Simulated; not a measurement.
Ca5+, 15 electrons, occupied as [He] 2s2 2p(1/2: 2, 3/2: 3) 3s2 3p(1/2: 2, 3/2: 2) (not the ground configuration).

All-electron calculation, Dirac Kohn-Sham, PBE, spin-unpolarised, spherical densities, finite nucleus; Fermi nuclear charge, rms radius 3.4776 fm. Program: a radial shooting solver on a logarithmic mesh with Libxc functionals.

Energy parts (Ry):
| part | energy |
|---|---|
| total | -1319.72539 |
| kinetic | 1330.87549 |
| electron-nucleus | -3033.82067 |
| Hartree | 447.91380 |
| exchange-correlation | -64.69402 |

Orbitals (lengths in bohr, moments of r in powers of bohr; r(max) is where P^2 peaks):
| orbital | occ. | eigenvalue (Ry) | <1/r> | r(max) | <r^4> |
|---|---|---|---|---|---|
| 1s1/2 | 2 | -300.2145 | 19.75 | 0.05027 | 0.0001619 |
| 2s1/2 | 2 | -38.59395 | 4.142 | 0.2964 | 0.03984 |
| 2p1/2 | 2 | -33.21092 | 4.072 | 0.2410 | 0.03143 |
| 2p3/2 | 3 | -32.92386 | 4.030 | 0.2429 | 0.03223 |
| 3s1/2 | 2 | -8.99376 | 1.363 | 0.9264 | 2.301 |
| 3p1/2 | 2 | -7.49807 | 1.279 | 0.9396 | 2.810 |
| 3p3/2 | 2 | -7.45715 | 1.271 | 0.9443 | 2.860 |

The highest occupied level is 3p3/2 at -101.46 eV. The electron density at the nucleus is 6204 e/bohr^3. The density falls to 0.001 e/bohr^3 at r = 2.49 bohr. Summed over all electrons, <r^2> = 8.709 bohr^2, which gives a Langevin (diamagnetic) susceptibility term of -6.9 x 10^-6 cm^3/mol.

Run time: the run behind this needed 0.11 s of wall time on one thread (processor not recorded).
